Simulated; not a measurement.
U LX, configuration [Ar] 3d10 4s2 4p3. Calculated with a radial shooting solver on a logarithmic mesh with Libxc functionals: Dirac Kohn-Sham, exchange-only LDA, spin-unpolarised, spherical densities, finite nucleus; open shells fill j = l - 1/2 first; Fermi nuclear charge, rms radius 5.8571 fm.

Normalised radial functions P(r) = r R(r) (large component), r in bohr:

```
   r/bohr * 3d3/2, o 4p3/2, + 4d5/2 (the largest magnitude, 2.82, reaches the edge; | marks zero, & curves that meet)
0.0009887                             &
 0.001257                             &
 0.001598                             &
 0.002015                             &
 0.002562                             &
 0.003256                             &o
 0.004107                             &o
 0.005221                             &o
 0.006637                             & o
  0.00837                             &  o
  0.01064                             +*  o
  0.01353                             |&   o
  0.01706                             |+*    o
  0.02169                             | +*    o
  0.02757                             |  + *   o
  0.03477                             |    +  *o
   0.0442                             |      &    *
  0.05618                             |  o      +      *
  0.07085                         o   |           +         *
  0.09007                   o         |            +            *
   0.1145                o            |          +               *
   0.1456                    o        |   +                   *
   0.1836                      +      |o                *
   0.2334             +               |          *  o
   0.2967         +                   |    *               o
   0.3741             +               |*               o
   0.4756                    +        *        o
   0.6046                          +  *  o
   0.7625                            +*o
   0.9694                             &
```

3d3/2: eigenvalue -6984.8 eV, 0 radial nodes, <r> = 0.132 bohr, 90 % of the charge inside 0.203 bohr. 4p3/2: eigenvalue -3792.1 eV, 2 radial nodes at r = 0.0626, 0.179 bohr, <r> = 0.307 bohr, 90 % of the charge inside 0.438 bohr. 4d5/2 (empty): eigenvalue -3507.7 eV, 1 radial node at r = 0.159 bohr, <r> = 0.299 bohr, 90 % of the charge inside 0.434 bohr.

Run time: the run behind this took 0.13 s (wall time) on one thread of Arm Neoverse N1. The host was shared with other jobs, which can slow a run.
